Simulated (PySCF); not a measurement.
Predicted microwave data (PBE0/pcSseg-1 in PySCF (dipole) on a GFN2-xTB geometry, gas phase) for one isomer of C7H11FO2:

| Item | Value |
| --- | --- |
| Rotational constants | A = 1575, B = 983.8, C = 698.4 MHz |
| Dipole components | \|μa\| = 5.22 D, \|μb\| = 1.12 D, \|μc\| = 0.01 D |
| Inertial defect | -110.81 u·Å² |
| κ | -0.35 |

Task: Which candidate fits, each taken in the one conformer that was computed?
A. `[CH3:1][O:2][C@@H:3]1[CH2:4][C@H:5]([F:6])[CH2:7][C@@H:8]2[O:9][C@H:10]12` with C1–O2–C3–C4 -170°, O2–C3–C4–C5 -179°, C3–C4–C5–F6 -171°, C4–C5–C7–C8 -45°, C5–C7–C8–O9 80°
B. `[CH3:1][O:2]/[CH:3]=[C:4](/[C:5](=[O:6])[F:7])[CH:8]([CH3:9])[CH3:10]` with C1–O2–C3–C4 177°, C3–C4–C5–O6 177°, C3–C4–C8–C9 122°
C. `[CH3:1][CH2:2][O:3][C:4]1=[CH:5][CH2:6][CH2:7][C@@H:8]([F:9])[O:10]1` with C1–C2–O3–C4 179°, C2–O3–C4–C5 -179°, C4–C5–C6–C7 -19°, C5–C6–C7–C8 48°, C6–C7–C8–F9 -178°, C7–C8–O10–C4 39°
D. `[CH3:1][CH2:2][C@@H:3]([F:4])[C:5](=[O:6])[O:7][CH:8]1[CH2:9][CH2:10]1` with C1–C2–C3–F4 -64°, C2–C3–C5–O6 69°, C3–C5–O7–C8 179°, C5–O7–C8–C9 147°
E. `[CH3:1][O:2][C:3]1([C:4](=[O:5])[F:6])[CH2:7][CH2:8][CH2:9][CH2:10]1` with C1–O2–C3–C4 62°, O2–C3–C4–O5 7°, O2–C3–C7–C8 -131°, C3–C7–C8–C9 35°, C7–C8–C9–C10 -43°, C8–C9–C10–C3 34°

Result: B. It is CO/C=C(/C(=O)F)C(C)C, an asymmetric top. The candidates at the same level (rigid rotor, commonest isotopes):

```tsv
SMILES	A (MHz)	B (MHz)	C (MHz)	μa (D)	μb (D)	μc (D)	Δ (u·Å²)	point group	rotor
COC1(C(=O)F)CCCC1	1777	1271	964.5	2.09	1.55	1.12	-158.12	C1	asymmetric top
CO/C=C(/C(=O)F)C(C)C	1575	983.8	698.4	5.22	1.12	0.01	-110.81	–	asymmetric top
CCOC1=CCC[C@@H](F)O1	2390	827.8	635.1	0.12	0.50	0.46	-26.20	C1	asymmetric top
CC[C@@H](F)C(=O)OC1CC1	2267	773.9	760.1	0.54	0.68	0.63	-211.06	C1	near-prolate asymmetric top
CO[C@@H]1C[C@H](F)C[C@@H]2O[C@@H]21	2214	985.1	743.6	1.27	0.93	3.04	-61.70	C1	asymmetric top
```

`CC[C@@H](F)C(=O)OC1CC1` has A 44 % too high; `COC1(C(=O)F)CCCC1` has C 38 % too high; `CCOC1=CCC[C@@H](F)O1` has A 52 % too high; `CO[C@@H]1C[C@H](F)C[C@@H]2O[C@@H]21` has A 41 % too high. No structure here is proved a minimum.

Cost: 5 timed runs behind this (PBE0/pcSseg-1 NMR shielding; inputs of 21 atoms) took 44 to 95 s of wall time each (median 46 s), on one thread of Arm Neoverse N1 or Arm Neoverse V1 (where recorded). Some hosts were shared with other jobs, which can slow a run.
